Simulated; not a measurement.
Consider the redistribution: `N[Si]([SiH3])(Cl)O[SiH3]` + `O[SiH](O)C[SiH](O)Cl` → `N[Si](O)([SiH3])O[SiH3]` + `O[SiH](O)C[SiH](Cl)Cl`.

Calculated with an electronic-structure code (gas phase, PBE0-D4/def2-TZVP geometries, no zero-point term in ΔE). CCSD(T)/CBS adds triple-zeta CCSD(T) − MP2 to the extrapolated MP2 energy (def2 sets, frozen cores). Functionals use def2-TZVPP. B3LYP here is the variant with VWN-RPA as its local correlation; programs differ in this. Each species was taken in one conformer, which may not be the lowest.

| level | ΔE (kJ/mol) | difference from CCSD(T)/CBS |
| --- | --- | --- |
| PBE-D4 | 16.9 | 2.0 |
| PBE0-D4 | 16.3 | 1.4 |
| B3LYP-D4 | 16.9 | 2.0 |
| ωB97X-V | 15.9 | 1.0 |
| ωB97M-V | 16.8 | 1.9 |
| PBE | 14.9 | 0.0 |
| PBE0 | 14.6 | -0.3 |
| B3LYP | 13.5 | -1.4 |
| HF/def2-TZVPP | 9.7 | -5.2 |
| MP2/def2-TZVPP | 15.8 | 0.9 |
| SCS-MP2/def2-TZVPP | 13.9 | -1.0 |
| CCSD/def2-TZVPP | 13.6 | -1.3 |
| HF/def2-QZVPP | 9.1 | -5.8 |
| SCS-MP2/def2-QZVPP | 13.7 | -1.2 |
| HF/CBS(def2) | 9.0 | -5.9 |
| MP2/CBS(def2) | 15.8 | 0.9 |
| CCSD(T)/CBS | 14.9 | 0 |

Largest T1 diagnostic among the species: 0.012.

In def2-TZVPP, CCSD(T) changes the Hartree–Fock value by +5.3 kJ/mol (the triples alone add +1.3 kJ/mol) and MP2 changes it by +6.2 kJ/mol. The D4 term adds +3.4 kJ/mol with B3LYP and +1.7 kJ/mol with PBE0; it sums over pairs of atoms, weighted by their polarisabilities, and B3LYP, whose exchange is more repulsive, gets the larger term.

CCSD(T)/CBS has its own doubt, a few kJ/mol and more with outer-core shells, so smaller differences from it don't rank the levels.

Wall times of runs on species here (13 to 15 atoms): PBE0-D4/def2-TZVPP single point (4 runs), 3.2 to 13 s each; B3LYP-D4/def2-TZVPP single point (4 runs), 3.6 to 14 s each; MP2/def2-QZVPP single point (4 runs), 6.5 to 16 s each; PBE0-D4/def2-TZVP relaxation (4 runs), 61 to 97 s each. They ran on one NVIDIA H100 GPU, with 2 threads of AMD EPYC 7R13. The hosts and some GPUs were shared, and the program was a development build.
